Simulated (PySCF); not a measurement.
Level of theory: TPSSh-D3(BJ)/def2-TZVP // TPSS-D3(BJ)/def2-SVP (PySCF). Gas-phase values, no solvent. 

Reference species: [Cu(CO)(CH3)] (neutral, multiplicity 1).

The charge on the central atom (meta-Löwdin) is 0.53 e and the charge on the central atom (Mulliken) is -0.09 e. The LUMO is -2.68 eV and the HOMO–LUMO gap is 3.35 eV.

Changed species: [Cu(CNH)(CH3)] (L = CNH, X = CH3; the reference has L = CO, X = CH3).

Q: Predict the effect on the charge on the central atom (meta-Löwdin), charge on the central atom (Mulliken), LUMO and HOMO–LUMO gap.

A: the charge on the central atom (meta-Löwdin) falls by 0.03 e, to 0.50 e; the charge on the central atom (Mulliken) falls by 0.02 e, to -0.11 e; the LUMO goes up by 1.03 eV, to -1.65 eV; the HOMO–LUMO gap goes up by 0.37 eV, to 3.72 eV.
